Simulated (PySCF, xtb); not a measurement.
C₄H₃BrClF, SMILES C(=C)=C([C@@H](Br)F)Cl.

Coordinates come from a B3LYP-D3(BJ)/def2-SVP optimisation. The structure was generated by enumeration; whether it is a known compound was not checked. Other conformers were not sampled.

Computed with IEF-PCM-PBE0/def2-SVP (PySCF 2.14.0).

The values are the electrostatic part of the solvation free energy, E(continuum) − E(gas) at the gas-phase geometry, in a cavity of scaled van der Waals radii (PySCF's table); cavitation and dispersion terms are not included. In vacuum the orbital gap is 6.38 eV. The dipole moment in vacuum is 2.02 D.

Computed values in water (ε = 78.36), ethanol (ε = 24.85), acetone (ε = 20.49):
```csv
solvent,ε,ΔG(elec) (kcal/mol),dipole (D),gap (eV)
water,78.36,-4.0,2.75,6.40
ethanol,24.85,-3.8,2.72,6.40
acetone,20.49,-3.7,2.71,6.40
```

For comparison, GFN2-xTB/ALPB(water) (xtb, at the GFN2-xTB geometry, all terms of that model) gives -2.9 kcal/mol.
